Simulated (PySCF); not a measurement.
Compound: C4H13NOSi.
Cartesian coordinates in Å at the GFN2-xTB level; atoms count from 1:
```
atom  x, y, z in Å
C1     2.3055   -1.4818    0.4030
C2     1.8359   -0.0338    0.3546
O3     0.9977    0.1609   -0.7521
Si4   -0.4297    0.9220   -0.8701
N5    -0.2421    2.5918   -0.4534
C6    -1.7640    0.2733    0.3261
C7    -2.0990   -1.1964    0.0958
H8     2.7784   -1.7482   -0.5387
H9     1.4575   -2.1437    0.5616
H10    3.0181   -1.6170    1.2126
H11    2.6976    0.6375    0.2499
H12    1.3171    0.2225    1.2838
H13   -0.7015    0.5910   -2.2681
H14   -1.0553    3.1848   -0.4337
H15    0.5291    3.0924   -0.8666
H16   -1.4267    0.4000    1.3575
H17   -2.6785    0.8596    0.2312
H18   -1.2030   -1.8090    0.1656
H19   -2.8173   -1.5558    0.8322
H20   -2.5252   -1.3394   -0.8944
```

Computed at PBE0/pcSseg-1 (PySCF, non-relativistic), with Q(17O) = −0.0256 b, Q(14N) = 0.02044 b: O3, 17O (I = 5/2): χzz = -10.11 MHz, η = 0.261; N5, 14N (I = 1): χzz = -4.314 MHz, η = 0.391.

Q: Find the zero-field quadrupole resonance frequencies of 17O at O3.

A: From the eigenvalues of H = χ/[4I(2I − 1)] × [3Iz² − I(I + 1) + η(Ix² − Iy²)], steps between neighbouring levels, labelled as for η = 0: ±1/2↔±3/2 1.625 MHz, ±3/2↔±5/2 2.993 MHz (silyl ether oxygen).

Q: Where would the pure quadrupole (NQR) lines of 14N at N5 fall for the rigid, isolated species?

A: From ν± = (3/4)|χ|(1 ± η/3) and ν0 = |χ|η/2: ν+ 3.657 MHz, ν− 2.814 MHz, ν0 0.843 MHz (silicon-bound nitrogen).

In a crystal, neighbours and librations shift these lines. GFN2-xTB bond lengths can be off by several hundredths of an ångström, more for odd bonds, and the gradients follow them. The small basis limits the accuracy of the gradients.

One conformer stands for the species.

Time and hardware: the PBE0/pcSseg-1 NMR shielding run behind this (20 atoms in its input) took 54 s of wall time on one thread of Intel Xeon Platinum 8488C, with a peak memory of 0.93 GiB. The host was shared with other jobs, which can slow a run.
